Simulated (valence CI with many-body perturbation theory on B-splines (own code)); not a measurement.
## Fl107+: electric-dipole lines

Level of theory: valence CI with perturbative core correlation (CI+MBPT): five valence electrons over a frozen Dirac-Fock core [He], a basis of 9 s, 9 p, 8 d, 6 f, 3 g, 1 h functions for each j, with the one-electron correlation potential Σ1 (screened to all orders), the two-electron term Σ2, the three-electron term Σ3, Breit, model QED; selected single and double excitations, second order for the rest (own B-spline code, finite nucleus).

No measured spectrum was set against this ion. As an estimate, large intervals hold to a few tenths of a per cent, small ones and those within an open d or f shell to about a per cent. Among the levels kept, up to 1800 cm⁻¹ of a level comes from second order outside the variational space, and about a tenth of that is noise between levels of different J, which matters for small intervals. The start configuration was taken from a lighter ion of the sequence.

Lines 51 to 100 of 234 in falling wavelength, among levels below 286200 × 10³ cm⁻¹, chosen from the strongest by gf and those to the six lowest levels. Wavelengths and rates use the calculated energies. Electric multipoles are in the length gauge, E1 and E2 with the static RPA response of the core. Weak lines are less certain than strong ones. Lines between different terms over intervals too small for the method are left out, as are lines whose strength nearly cancels. The highest levels of a list are the least certain.

Levels are named by their leading jj configuration (3d3/2^4 stands for four electrons in 3d with j = 3/2), which in mixed levels can hold well under half, so a name can repeat and another be missing. Letters in brackets count levels of one name in rising energy.

```tsv
λ vac (Å)	Upper	Lower	A (s⁻¹)	S (a.u.) with core polarisation	S without
22.18	(2s 2p1/2^2 2p3/2 3p1/2) J=3/2 [a]	(2s^2 2p1/2 2p3/2 3p1/2) J=5/2	6.55e+09	1.41e-04	1.41e-04
22.06	(2s 2p1/2^2 2p3/2 3p1/2) J=3/2 [a]	(2s^2 2p1/2 2p3/2 3p1/2) J=3/2 [a]	2.99e+10	6.33e-04	6.34e-04
22.00	(2s 2p1/2^2 2p3/2 3p1/2) J=3/2 [a]	(2s^2 2p1/2 2p3/2 3p1/2) J=1/2	3.03e+10	6.37e-04	6.37e-04
21.65	(2s 2p1/2^2 2p3/2 3s) J=3/2 [a]	(2s^2 2p1/2 2p3/2 3s) J=3/2 [b]	1.70e+10	3.41e-04	3.42e-04
21.39	(2s 2p1/2^2 2p3/2 3s) J=3/2 [a]	(2s^2 2p1/2 2p3/2 3s) J=1/2	1.86e+10	3.60e-04	3.61e-04
21.03	(2s 2p1/2^2 2p3/2^2) J=5/2	(2s^2 2p1/2 2p3/2^2) J=5/2	3.18e+10	8.75e-04	8.76e-04
20.99	(2s 2p1/2^2 2p3/2 3s) J=3/2 [a]	(2s^2 2p1/2 2p3/2 3s) J=5/2	3.61e+09	6.59e-05	6.59e-05
20.99	(2s 2p1/2^2 2p3/2 3p1/2) J=5/2	(2s^2 2p1/2^2 4f5/2) J=5/2	3.74e+08	1.02e-05	1.03e-05
20.82	(2s 2p1/2^2 2p3/2 3p1/2) J=1/2	(2s^2 2p1/2 2p3/2 3p1/2) J=3/2 [b]	3.45e+10	3.08e-04	3.08e-04
20.80	(2s 2p1/2^2 2p3/2 3p1/2) J=3/2 [b]	(2s^2 2p1/2 2p3/2 3p1/2) J=3/2 [b]	1.86e+10	3.30e-04	3.31e-04
20.69	(2s 2p1/2^2 2p3/2^2) J=5/2	(2s^2 2p1/2 2p3/2^2) J=3/2	3.91e+10	1.03e-03	1.03e-03
18.63	(2s 2p1/2 2p3/2^3) J=3/2 [b]	(2s^2 2p3/2^3) J=3/2	3.89e+10	4.97e-04	4.97e-04
18.52	(2p1/2^2 2p3/2^3) J=3/2	(2s 2p1/2 2p3/2^3) J=1/2	4.06e+10	5.09e-04	5.09e-04
18.50	(2s 2p1/2 2p3/2^3) J=1/2	(2s^2 2p3/2^3) J=3/2	5.41e+10	3.38e-04	3.39e-04
18.39	(2p1/2^2 2p3/2^3) J=3/2	(2s 2p1/2 2p3/2^3) J=3/2 [b]	5.92e+10	7.27e-04	7.28e-04
18.25	(2s 2p1/2^2 2p3/2^2) J=1/2	(2s^2 2p1/2 2p3/2^2) J=1/2	1.06e+11	6.33e-04	6.34e-04
18.13	(2s 2p1/2^2 2p3/2^2) J=3/2	(2s^2 2p1/2 2p3/2^2) J=1/2	1.88e+06	2.22e-08	2.22e-08
17.79	(2s 2p1/2^2 2p3/2 3s) J=1/2	(2s^2 2p1/2 2p3/2 3s) J=3/2 [b]	7.68e+10	4.27e-04	4.28e-04
17.62	(2s 2p1/2^2 2p3/2 3s) J=1/2	(2s^2 2p1/2 2p3/2 3s) J=1/2	1.17e+10	6.34e-05	6.34e-05
17.18	(2s 2p1/2^2 2p3/2 3s) J=1/2	(2s^2 2p1/2 2p3/2 3s) J=3/2 [a]	2.38e+09	1.19e-05	1.19e-05
17.09	(2s 2p1/2^2 2p3/2 3p1/2) J=3/2 [b]	(2s^2 2p1/2 2p3/2 3p1/2) J=5/2	1.13e+11	1.11e-03	1.11e-03
17.04	(2s 2p1/2^2 2p3/2 3p1/2) J=1/2	(2s^2 2p1/2 2p3/2 3p1/2) J=3/2 [a]	6.34e+10	3.10e-04	3.10e-04
17.02	(2s 2p1/2^2 2p3/2 3p1/2) J=3/2 [b]	(2s^2 2p1/2 2p3/2 3p1/2) J=3/2 [a]	6.27e+09	6.10e-05	6.11e-05
17.01	(2s 2p1/2^2 2p3/2 3p1/2) J=1/2	(2s^2 2p1/2 2p3/2 3p1/2) J=1/2	1.37e+10	6.65e-05	6.66e-05
16.99	(2s 2p1/2^2 2p3/2 3p1/2) J=3/2 [b]	(2s^2 2p1/2 2p3/2 3p1/2) J=1/2	1.22e+09	1.19e-05	1.19e-05
16.65	(2s 2p1/2^2 2p3/2 3s) J=3/2 [b]	(2s^2 2p1/2 2p3/2 3s) J=5/2	6.75e+10	6.15e-04	6.16e-04
16.49	(2s 2p1/2^2 2p3/2 3s) J=3/2 [b]	(2s^2 2p1/2 2p3/2 3s) J=3/2 [a]	1.28e+10	1.13e-04	1.14e-04
15.73	(2s 2p1/2^2 2p3/2 3s) J=3/2 [a]	(2s^2 2p1/2^2 4d3/2) J=3/2	7.27e+08	5.58e-06	5.58e-06
15.43	(2s 2p1/2^2 2p3/2^2) J=3/2	(2s^2 2p1/2 2p3/2^2) J=5/2	1.39e+11	1.01e-03	1.01e-03
15.33	(2s 2p1/2^2 2p3/2^2) J=1/2	(2s^2 2p1/2 2p3/2^2) J=3/2	6.17e+06	2.20e-08	2.20e-08
15.25	(2s 2p1/2^2 2p3/2^2) J=3/2	(2s^2 2p1/2 2p3/2^2) J=3/2	3.69e+10	2.58e-04	2.58e-04
14.89	(2p1/2^2 2p3/2^3) J=3/2	(2s 2p1/2 2p3/2^3) J=5/2	2.33e+11	1.52e-03	1.52e-03
14.47	(2s^2 2p1/2^2 3d5/2) J=5/2	(2s^2 2p1/2^2 3p3/2) J=3/2	2.15e+12	1.93e-02	1.93e-02
14.33	(2p1/2^2 2p3/2^3) J=3/2	(2s 2p1/2 2p3/2^3) J=3/2 [a]	5.22e+10	3.04e-04	3.04e-04
7.980	(2s^2 2p1/2^2 4d3/2) J=3/2	(2s^2 2p1/2^2 4p1/2) J=1/2	4.02e+13	4.03e-02	4.03e-02
7.931	(2s^2 2p1/2^2 4p3/2) J=3/2	(2s^2 2p1/2^2 4s) J=1/2	4.49e+13	4.42e-02	4.42e-02
7.108	(2s^2 2p1/2 2p3/2 3s) J=3/2 [a]	(2s^2 2p1/2^2 4p1/2) J=1/2	4.07e+09	2.88e-06	2.88e-06
7.007	(2s^2 2p1/2 2p3/2 3s) J=3/2 [b]	(2s^2 2p1/2^2 4p1/2) J=1/2	8.33e+09	5.66e-06	5.66e-06
6.367	(2s^2 2p1/2^2 5p1/2) J=1/2	(2s 2p1/2^2 2p3/2 3p1/2) J=1/2	1.03e+10	2.63e-06	2.63e-06
6.247	(2s^2 2p1/2 2p3/2 3p1/2) J=3/2 [a]	(2s^2 2p1/2^2 4s) J=1/2	1.42e+10	6.82e-06	6.82e-06
5.857	(2s^2 2p1/2 2p3/2 3p1/2) J=3/2 [b]	(2s^2 2p1/2^2 4s) J=1/2	2.00e+11	7.94e-05	7.94e-05
5.595	(2s^2 2p1/2^2 5s) J=1/2	(2s 2p1/2^2 2p3/2 3s) J=3/2 [a]	1.69e+11	2.93e-05	2.93e-05
5.143	(2s 2p1/2^2 2p3/2 3s) J=3/2 [a]	(2s^2 2p1/2^2 4s) J=1/2	1.39e+11	3.73e-05	3.73e-05
4.941	(2s^2 2p1/2^2 5s) J=1/2	(2s^2 2p1/2 2p3/2 3p1/2) J=3/2 [b]	3.35e+11	3.99e-05	3.99e-05
4.693	(2s^2 2p1/2^2 5s) J=1/2	(2s^2 2p1/2 2p3/2 3p1/2) J=3/2 [a]	3.54e+10	3.62e-06	3.62e-06
4.688	(2s 2p1/2^2 2p3/2 3p1/2) J=3/2 [b]	(2s^2 2p1/2^2 4p1/2) J=1/2	1.21e+10	2.46e-06	2.46e-06
4.082	(2s^2 2p1/2^2 5p1/2) J=1/2	(2s^2 2p1/2^2 4d3/2) J=3/2	1.11e+14	7.44e-03	7.44e-03
4.048	(2s^2 2p1/2^2 5s) J=1/2	(2s^2 2p1/2^2 4p3/2) J=3/2	1.99e+14	1.30e-02	1.30e-02
3.272	(2s^2 2p1/2^2 3d3/2) J=3/2	(2s^2 2p1/2^2 3p1/2) J=1/2	1.36e+14	9.39e-03	9.39e-03
3.240	(2s^2 2p1/2^2 3p3/2) J=3/2	(2s^2 2p1/2^2 3s) J=1/2	1.89e+14	1.27e-02	1.27e-02
```

The run behind this needed 5.1 min (wall time) on one thread of Arm Neoverse N1. The host was shared with other jobs, which can slow a run.
